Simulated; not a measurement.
`C#Cc1ccc(C#Cc2ccccc2)cc1` with charge -1. Charge -1, multiplicity 2. Geometry PBE-D4/def2-SVP, that of the neutral singlet; atoms count from 1.

Cartesian coordinates in Å:
```
C -6.287 -2.495 1.389
C -5.170 -2.052 1.143
C -3.870 -1.536 0.855
C -3.047 -1.029 1.893
C -1.777 -0.525 1.612
C -1.281 -0.507 0.283
C 0.017 0.008 -0.004
C 1.140 0.453 -0.252
C 2.440 0.968 -0.539
C 3.574 0.116 -0.523
C 4.846 0.626 -0.806
C 5.014 1.988 -1.108
C 3.898 2.841 -1.126
C 2.622 2.341 -0.844
C -2.106 -1.014 -0.754
C -3.376 -1.517 -0.474
H -7.271 -2.886 1.605
H -3.423 -1.039 2.926
H -1.145 -0.135 2.423
H 3.438 -0.949 -0.287
H 5.717 -0.046 -0.791
H 6.017 2.385 -1.330
H 4.025 3.909 -1.361
H 1.745 3.006 -0.857
H -1.731 -1.004 -1.788
H -4.009 -1.907 -1.284
```

Single mean-field runs in def2-TZVP are fitted with def2-universal-jkfit. The highest occupied level of the charge -1 doublet lies above zero (up to 1.05 eV). By energy differences its removal costs 0.34 eV (vertical, to the charge 0 singlet, at PBE0-D4/def2-TZVP); self-interaction error and the lack of diffuse functions both raise the level.

(1) Estimate the Mulliken populations from the PBE0/def2-TZVP orbitals of the program.

(2) Where does the spin sit?

(3) And the Mayer bond orders between bonded heavy atoms (over 0.3)?

Results:

(1) 
| atom | charge (e) | spin (α − β) |
| --- | --- | --- |
| C1 | -0.35 | 0.26 |
| C2 | 0.08 | -0.09 |
| C3 | 0.00 | 0.24 |
| C4 | -0.24 | 0.04 |
| C5 | -0.23 | 0.06 |
| C6 | 0.00 | 0.23 |
| C7 | 0.11 | -0.07 |
| C8 | -0.03 | 0.24 |
| C9 | 0.01 | -0.03 |
| C10 | -0.20 | 0.02 |
| C11 | -0.13 | 0.00 |
| C12 | -0.11 | 0.02 |
| C13 | -0.13 | 0.00 |
| C14 | -0.20 | 0.02 |
| C15 | -0.23 | 0.06 |
| C16 | -0.24 | 0.04 |
| H17 | 0.12 | -0.01 |
| H18 | 0.07 | 0.00 |
| H19 | 0.07 | 0.00 |
| H20 | 0.11 | 0.00 |
| H21 | 0.09 | 0.00 |
| H22 | 0.09 | 0.00 |
| H23 | 0.09 | 0.00 |
| H24 | 0.11 | 0.00 |
| H25 | 0.07 | 0.00 |
| H26 | 0.07 | 0.00 |
Mulliken values and Mayer orders depend strongly on the basis.

(2) Summed by element: C 1.03, H -0.03, of 1 unpaired in all. Largest on single atoms: C1 0.26, C3 0.24, C8 0.24.

(3) C1–C2 2.54 (1.23 Å); C2–C3 1.22 (1.43 Å); C3–C4 1.23 (1.42 Å); C3–C16 1.23 (1.42 Å); C4–C5 1.57 (1.39 Å); C5–C6 1.21 (1.42 Å); C6–C7 1.18 (1.43 Å); C6–C15 1.21 (1.42 Å); C7–C8 2.54 (1.23 Å); C8–C9 1.02 (1.43 Å); C9–C10 1.40 (1.42 Å); C9–C14 1.40 (1.42 Å); C10–C11 1.45 (1.40 Å); C11–C12 1.40 (1.40 Å); C12–C13 1.40 (1.40 Å); C13–C14 1.45 (1.40 Å); C15–C16 1.57 (1.39 Å).
